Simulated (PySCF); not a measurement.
# Working with the constants of CmS

BLYP constants of CmS, nonet, about 7.2 electrons in the 5f shell (Mulliken) (PySCF, spin-free X2C with a Gaussian nucleus, basis sets Cm ANO-RCC-VDZP, S ANO-RCC-VDZP; masses 247.0703 and 31.9721 u):

* ωe: 412.2 cm⁻¹
* ωexe: 1.11 cm⁻¹
* Be: 0.10632 cm⁻¹
* αe: 0.000351 cm⁻¹
* De to Cm (5f7 6d1 7s2) + S: 5.42 eV

What force constant and bond length do these constants imply?

Reduced mass μred = 28.309 u; k = 5.8918×10⁻⁷·μred·ωe² (u, cm⁻¹, mdyn/Å) = 2.83 mdyn/Å; Re = √(16.8576/(μred·Be)) (u, cm⁻¹, Å) = 2.367 Å.

Estimate the centrifugal constant D from the Kratzer relation and find the Dunham coefficient a1.

D = 4Be³/ωe² = 2.83e-08 cm⁻¹; a1 = −1 − αeωe/(6Be²) = -3.13.

Spin–orbit coupling is left out, which matters for elements this heavy, above all for dissociation energies. With d or f electrons several states lie close, and the lowest PBE0 determinant need not be the measured ground state.
